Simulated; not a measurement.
Reactions of `O[SiH](F)[SeH]`.

Gas-phase electronic energies from the program, PBE0-D4/def2-TZVP geometries. CCSD(T)/CBS adds triple-zeta CCSD(T) − MP2 to the extrapolated MP2 energy (def2 sets, frozen cores). This one scheme is used for every species. Functionals use def2-TZVPP. def2 core potentials past Kr. For Ge, In, Se outer-core shells are correlated without core-valence functions, which leaves a few kJ/mol of doubt a bond. Scalar relativity is left out up to krypton. One conformer a species, not always the lowest.

```tsv
reaction	B2PLYP (eV)	PBE0-D4 (eV)	ωB97X-V (eV)	CCSD/CBS(def2) (eV)
`O[SiH](F)[SeH]` + H–F → `O[SiH](F)F` + H₂Se	-1.07	-0.87	-1.01	-1.00
`O[SiH](F)[SeH]` + `C#C` → `C#C[SeH]` + `O[SiH2]F`	1.07	1.13	1.11	1.18
`O[SiH](F)[SeH]` + `[OH][GeH3]` → `[OH][GeH2][SeH]` + `O[SiH2]F`	-0.04	0.01	0.00	-0.01
`O[SiH](F)[SeH]` + `NC[SeH]` → `N[SiH](F)[SeH]` + `OC[SeH]`	0.54	0.50	0.52	0.56
`O[SiH](F)[SeH]` + `S[SiH2]Cl` → `O[SiH](F)S[SiH2]Cl` + H₂Se	-0.02	-0.05	-0.06	-0.03
`O[SiH](F)[SeH]` + `[F][InH][Cl]` → `[F][In]([Cl])[SeH]` + `O[SiH2]F`	-0.40	-0.30	-0.31	-0.39
`O[SiH](F)[SeH]` + `COC(=N)Cl` → `N=C(Cl)[SeH]` + `CO[SiH](O)F`	-0.42	-0.26	-0.30	-0.42
`O[SiH](F)[SeH]` + `CC` → `CC[SeH]` + `O[SiH2]F`	1.15	1.22	1.16	1.16
`O[SiH](F)[SeH]` + `CO[Si]1(F)CO1` → `F[Si]1([SeH])CO1` + `CO[SiH](O)F`	-0.12	-0.12	-0.11	-0.11
`O[SiH](F)[SeH]` + `F[SiH](F)[SeH]` → `F[Si](F)([SeH])[SeH]` + `O[SiH2]F`	0.05	0.04	0.05	0.05
```

(1) Give the CCSD(T)/CBS values in the same order. (Estimate.)

Largest T1 diagnostic: 0.015, for `[F][InH][Cl]`.

Answers

(1) The calculation gave: -0.96, 1.17, -0.01, 0.55, -0.05, -0.39, -0.41, 1.16, -0.11, 0.04 eV.

Wall times of runs on species here (2 to 11 atoms): PBE0-D4/def2-TZVPP single point (25 runs), 0.15 to 6.5 s each on 2 to 4 threads, plus one NVIDIA H100 GPU for one of the runs; PBE0-D4/def2-TZVP vibrational analysis (22 runs), 1.2 s to 3.1 min each on 2 to 4 threads. They ran on various AMD EPYC, Arm Neoverse and Intel Xeon processors (where recorded). Some hosts and some GPUs were shared with other jobs. The program was a development build.
